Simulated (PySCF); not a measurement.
# Ge2H5O2F2(+)

The system: Ge2H5O2F2(+), a small molecule (built as: Ge site whose three back bonds go to OH, F, H); charge +1, singlet. The structure, one conformer, was relaxed in the gas phase by PBE0-D3(BJ)/def2-SVP. No frequency run checks that it is a minimum.

SMILES: [H][Ge]([OH])([F])[H][Ge]([H])([OH])[F] (charge +1)

Coordinates in Å:
```
Ge1     0.677   -1.393    0.445
O2      2.006   -1.247   -0.622
F3      0.638   -0.185    1.676
H4      0.245   -2.784    0.861
H5     -0.690   -0.741   -0.384
Ge6    -1.016    0.935   -0.645
O7     -1.557    1.553    0.855
F8      0.631    1.303   -1.002
H9     -1.971    0.974   -1.819
H10     2.301   -0.345   -0.830
H11    -0.917    1.554    1.585
```

Shieldings: GIAO PBE0/pcSseg-1. Shifts are against computed references at the same level: H TMS (σ 31.27 ppm). Core levels by delta-SCF with SCAN, pcX-2 on the ionised atom and pcseg-1 elsewhere, spin-free X2C; from the vacuum level, for chosen atoms.

(1) Give the NMR and core-level values of the distinct atoms.

(2) By CAM-B3LYP/def2-SVPD (TDDFT singlets, Tamm-Dancoff triplets, ionisation by delta-SCF), where does absorption start, and what does vertical ionisation take?

Answers

(1) 
| atoms | bonded to | σ (ppm) | δ (ppm) | core level (eV) |
| --- | --- | --- | --- | --- |
| Ge1 Ge6 | 1 F + 1 O + 2 H | 1347.7 | - | - |
| O2 O7 | 1 Ge + 1 H | 232.5 | - | 1s 544.00 |
| F3 F8 | 1 Ge | 313.3 | - | 1s 697.21 |
| H4 H9 | 1 Ge | 24.27 | 6.99 | - |
| H5 | 2 Ge | 25.11 | 6.15 | - |
| H10 H11 | 1 O | 25.84 | 5.43 | - |

Values are those of this one static structure; atoms that internal rotation interchanges would show their mean in an NMR spectrum.

(2) The lowest singlet lies at 6.41 eV (f 0.191), the strongest of the first 6 at 7.71 eV (f 0.304), the lowest triplet at 5.42 eV; vertical ionisation takes 17.09 eV.

Shieldings and excitations lack spin-orbit coupling, which matters at and next to atoms heavier than Zn.

Cost: 3 timed runs behind this (inputs of 11 atoms) took 12 s to 3.2 min of wall time each, on one thread of Intel Xeon 6975P-C. For example: PBE0/pcSseg-1 NMR shielding, 24 s; TDDFT CAM-B3LYP/def2-SVPD, 3.2 min. Each time covers all that its run computed. The hosts were shared with other jobs.
